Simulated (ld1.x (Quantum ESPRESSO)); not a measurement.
## Building the ultrasoft potential for Li (Wu–Cohen, non-relativistic).

The input file (ld1.x (Quantum ESPRESSO) 7.5):

```
&input
   title='Li', zed=3., rel=0, dft='WC', iswitch=3,
   config='[He] 2s1 2p0 3d-2',
   nld=3, rlderiv=5.10, eminld=-6.0, emaxld=5.0, deld=0.02
 /
 &inputp
   pseudotype=3, tm=.true., lloc=-2, rcloc=2.30,
   nlcc=.false.,
   which_augfun='PSQ', rmatch_augfun=0.75,
   file_pseudopw='Li.UPF', file_wfcaegen='ae.wfc', file_wfcncgen='nc.wfc', file_beta='beta', file_chi='chi', file_wfcusgen='us.wfc'
 /
6
1S  1  0   2.00   0.00  0.95  1.15  0.0
2S  2  0   1.00   0.00  0.95  1.15  0.0
2P  2  1   0.00   0.00  4.30  4.70  0.0
2P  2  1   0.00   0.35  4.30  4.70  0.0
3D  3  2  -2.00   0.30  2.90  3.95  0.0
3D  3  2  -2.00   2.85  2.90  3.95  0.0
 &test
   configts(1)='1s2 2s1 2p0'
 /
```

Command:

```bash
ld1.x < Li.in > Li.out
```

Output (shortened: banner, matrices, multipoles, cross overlaps and the repeated all-electron block are left out):

```
Program LD1 v.7.5
     --------------------------- All-electron run ----------------------------

     Li

     atomic number is  3.00
     dft =WC   lsd =0 sic =0 latt =0  beta=0.20 tr2=1.0E-14
     Exchange-correlation= WC
                           (   1   4  11   4   0   0   0)
     mesh =1017 r(mesh) =  99.62247 a.u. xmin = -7.00 dx = 0.01250
     1 Ry =  13.60569312 eV

     n l     nl                  e(Ry)          e(Ha)          e(eV)
     1 0     1S 1( 2.00)        -3.7968        -1.8984       -51.6579
     2 0     2S 1( 1.00)        -0.2069        -0.1034        -2.8150
     2 1     2P 1( 0.00)        -0.0766        -0.0383        -1.0419

     final scf error:  4.6E-15 reached in  19 iterations

     Etot =     -14.828186 Ry,      -7.414093 Ha,    -201.747748 eV

     Ekin =      14.728995 Ry,       7.364497 Ha,     200.398183 eV
     Encl =     -34.102294 Ry,     -17.051147 Ha,    -463.985346 eV
     Eh   =       8.035854 Ry,       4.017927 Ha,     109.333369 eV
     Exc  =      -3.490741 Ry,      -1.745371 Ha,     -47.493954 eV

     normalization and overlap integrals

     s(1S/1S) =  1.000000  <r> =   0.5822  <r2> =    0.4654  r(max) =   0.3638
     s(2S/2S) =  1.000000  <r> =   3.9436  <r2> =   18.4850  r(max) =   3.2024
     s(2P/2P) =  1.000000  <r> =   5.0962  <r2> =   32.1303  r(max) =   3.9606

     ------------------------ End of All-electron run ------------------------

     --------------------- Generating US pseudopotential ---------------------

      Generating local potential from pseudized AE potential:
      Matching radius rcloc =   2.3000
      Enforcing V''(0)=0 (lloc=-2)

      Local pseudo, rcloc= 2.285 Estimated cut-off energy=     5.83 Ry
      Wfc-us  1S rcutus= 1.163  Estimated cut-off energy=    37.83 Ry
      Wfc-us  2S rcutus= 1.163  Estimated cut-off energy=    81.66 Ry
      Wfc-us  2P rcutus= 4.718  Estimated cut-off energy=     3.45 Ry
      Wfc-us  2P rcutus= 4.718  Estimated cut-off energy=     6.51 Ry
      Wfc-us  3D rcutus= 3.961  Estimated cut-off energy=     6.82 Ry
      Wfc-us  3D rcutus= 3.961  Estimated cut-off energy=     7.25 Ry

     Q pseudized with Bessel functions
     Expected ecutrho=     664.5627 due to l1=  2   l2=  2

     ------------------- End of pseudopotential generation -------------------

     Computing logarithmic derivative in   5.11745
     Computing logarithmic derivative in   5.11745
     Computing the partial wave expansion
     R is outside the sphere for l=    0 j= 0.00
     R is outside the sphere for l=    0 j= 0.00
     R is outside the sphere for l=    1 j= 0.00
     R is outside the sphere for l=    1 j= 0.00
     R is outside the sphere for l=    2 j= 0.00
     R is outside the sphere for l=    2 j= 0.00

     ---------------------- Testing the pseudopotential ----------------------

     Li

     atomic number is  3.00   valence charge is  3.00
     dft =WC   lsd =0 sic =0 latt =0  beta=0.20 tr2=1.0E-14
     mesh =1017 r(mesh) =  99.62247 xmin = -7.00 dx = 0.01250

     n l     nl             e AE (Ry)        e PS (Ry)    De AE-PS (Ry)
     1 0     1S   1( 2.00)       -3.79678       -3.79678        0.00000
     2 0     2S   1( 1.00)       -0.20690       -0.20690        0.00000
     2 1     2P   1( 0.00)       -0.07658       -0.07658        0.00000

     eps = 9.5E-17  iter =  1

     Etot =     -14.828186 Ry,      -7.414093 Ha,    -201.747748 eV
     Etotps =   -14.683305 Ry,      -7.341653 Ha,    -199.776544 eV

     Ekin =       5.131733 Ry,       2.565866 Ha,      69.820779 eV
     Encl =     -14.245168 Ry,      -7.122584 Ha,    -193.815383 eV
     Ehrt =       7.865236 Ry,       3.932618 Ha,     107.011988 eV
     Ecxc =      -3.386735 Ry,      -1.693368 Ha,     -46.078883 eV
     Epseu=     -10.048370 Ry,      -5.024185 Ha,    -136.715044 eV

     ---------------------- End of pseudopotential test ----------------------
```

Generation and configuration tests took about 0.7 s on one core of a shared server CPU.

Transferability test of the new file with ld1.x, input:

```
&input
   title='Li', zed=3., rel=0, dft='WC', iswitch=2,
   config='[He] 2s1 2p0 3d-2'
 /
 &test
   file_pseudo='Li.UPF', nconf=5,
   configts(1)='1s2 2s1 2p0',
   configts(2)='1s2 2s0 2p0',
   configts(3)='1s2 2s0.5 2p0',
   configts(4)='1s2 2s0 2p1',
   configts(5)='1s1 2s1 2p0'
 /
```

```bash
ld1.x < Li.test.in > Li.test.out
```

Pseudopotential blocks of its output, shortened (energy terms left out; the distinct warnings before each block abridged to one line each):

```
     ---------------------- Testing the pseudopotential ----------------------

     n l     nl             e AE (Ry)        e PS (Ry)    De AE-PS (Ry)
     1 0     1S   1( 2.00)       -3.79678       -3.79678        0.00000
     2 0     2S   1( 1.00)       -0.20690       -0.20690       -0.00000
     2 1     2P   1( 0.00)       -0.07658       -0.07658       -0.00000

     eps = 1.1E-16  iter =  1

     Etot =     -14.828186 Ry,      -7.414093 Ha,    -201.747748 eV
     Etotps =   -14.683305 Ry,      -7.341653 Ha,    -199.776544 eV

     ---------------------- End of pseudopotential test ----------------------

          Warning: n=1, l=0 expected 0 nodes, found 1
     ---------------------- Testing the pseudopotential ----------------------

     n l     nl             e AE (Ry)        e PS (Ry)    De AE-PS (Ry)
     1 0     1S   1( 2.00)       -4.42003       -4.41988       -0.00015
     2 0     2S   1( 0.00)       -0.49516       -0.49523        0.00007
     2 1     2P   1( 0.00)       -0.34491       -0.34987        0.00497

     eps = 3.0E-17  iter =  7

     Etot =     -14.446423 Ry,      -7.223211 Ha,    -196.553596 eV
     Etotps =   -14.301538 Ry,      -7.150769 Ha,    -194.582344 eV
     dEtot_ae =       0.381763 Ry
     dEtot_ps =       0.381767 Ry,   Delta E=      -0.000004 Ry

     ---------------------- End of pseudopotential test ----------------------

          ---------------------- Testing the pseudopotential ----------------------

     n l     nl             e AE (Ry)        e PS (Ry)    De AE-PS (Ry)
     1 0     1S   1( 2.00)       -4.08159       -4.08147       -0.00012
     2 0     2S   1( 0.50)       -0.38534       -0.38534       -0.00000
     2 1     2P   1( 0.00)       -0.23930       -0.24057        0.00127

     eps = 2.0E-15  iter =  7

     Etot =     -14.680446 Ry,      -7.340223 Ha,    -199.737647 eV
     Etotps =   -14.535567 Ry,      -7.267783 Ha,    -197.766458 eV
     dEtot_ae =       0.147740 Ry
     dEtot_ps =       0.147739 Ry,   Delta E=       0.000001 Ry

     ---------------------- End of pseudopotential test ----------------------

          ---------------------- Testing the pseudopotential ----------------------

     n l     nl             e AE (Ry)        e PS (Ry)    De AE-PS (Ry)
     1 0     1S   1( 2.00)       -3.91238       -3.37664       -0.53574  !
     2 0     2S   1( 0.00)       -0.24093       -0.18801       -0.05292  !
     2 1     2P   1( 1.00)       -0.11243       -0.11792        0.00549  !

     eps = 2.3E-15  iter = 31

     Etot =     -14.698398 Ry,      -7.349199 Ha,    -199.981886 eV
     Etotps =   -14.604828 Ry,      -7.302414 Ha,    -198.708805 eV
     dEtot_ae =       0.129788 Ry
     dEtot_ps =       0.078477 Ry,   Delta E=       0.051311 Ry

     ---------------------- End of pseudopotential test ----------------------

          Warning: n=2, l=1 expected 0 nodes, found 2
     ---------------------- Testing the pseudopotential ----------------------

     n l     nl             e AE (Ry)        e PS (Ry)    De AE-PS (Ry)
     1 0     1S   1( 1.00)       -6.28694       -6.21402       -0.07292  !
     2 0     2S   1( 1.00)       -0.90442       -0.90536        0.00094
     2 1     2P   1( 0.00)       -0.73279       -0.73279        0.00000

     eps = 7.3E-15  iter = 16

     Etot =      -9.823248 Ry,      -4.911624 Ha,    -133.652102 eV
     Etotps =    -9.709068 Ry,      -4.854534 Ha,    -132.098596 eV
     dEtot_ae =       5.004938 Ry
     dEtot_ps =       4.974237 Ry,   Delta E=       0.030700 Ry

     ---------------------- End of pseudopotential test ----------------------
```
